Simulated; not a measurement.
Basis sets compared for mer-MoBr3(NCMe)3 (C₆H₉Br₃MoN₃). The state is a quartet with charge 0. Geometry PBE-D4/def2-SVP. The program on 2 threads of AMD EPYC 7R13 on a shared host and a share (18 GiB) of an NVIDIA H100 80GB HBM3; times are rough, and most runs start from earlier orbitals.

```xyz
22

Br   -1.0127    2.3189   -0.7257
Br   -0.3117   -2.3473    1.2139
Br   -3.2017   -0.0108    1.1697
C     2.2321   -0.0033   -0.8085
C     3.5937    0.0136   -1.3050
C     0.0275    1.3047    3.1493
C     0.2963    1.8925    4.4455
C    -2.0114   -1.3161   -2.4277
C    -2.6466   -1.8854   -3.5983
Mo   -0.8344   -0.0145    0.3073
N     1.1300   -0.0122   -0.4077
N    -0.2261    0.8295    2.1106
N    -1.5323   -0.8524   -1.4662
H     3.8204    0.9846   -1.7914
H     3.7435   -0.7974   -2.0467
H     4.3100   -0.1420   -0.4725
H    -0.6547    2.0150    5.0032
H     0.7689    2.8890    4.3312
H     0.9706    1.2406    5.0371
H    -3.7438   -1.9305   -3.4416
H    -2.2741   -2.9133   -3.7834
H    -2.4436   -1.2630   -4.4933
```

In the def2 sets Mo takes a core potential; there is no spin–orbit coupling. Single mean-field runs in def2-TZVP are fitted with def2-universal-jkfit.

Binding counts from free atoms (Br doublet, C triplet, Mo septet, N quartet, H doublet) in the same basis, without a counterpoise term.

```json
{"level": "PBE-D4/def2-SVP", "functions": "298", "energy (Eh)": "-8186.3229", "HOMO (eV)": "-3.59", "LUMO (eV)": "-3.23", "binding per atom (eV)": "4.46", "wall time": "3.2 s"}
{"level": "PBE0-D4/def2-SVP", "functions": "298", "energy (Eh)": "-8186.5654", "HOMO (eV)": "-4.92", "LUMO (eV)": "-2.25", "binding per atom (eV)": "4.31", "wall time": "3.5 s"}
```

Estimate the rows for PBE-D4/def2-TZVP (with forces), PBE0-D4/def2-TZVP.


| level | functions | energy (Eh) | HOMO (eV) | LUMO (eV) | binding per atom (eV) | wall time |
| --- | --- | --- | --- | --- | --- | --- |
| PBE-D4/def2-TZVP (with forces) | 517 | -8187.7203 | -3.80 | -3.36 | 4.41 | 4.1 s |
| PBE0-D4/def2-TZVP | 517 | -8187.9583 | -5.09 | -2.33 | 4.26 | 4.1 s |
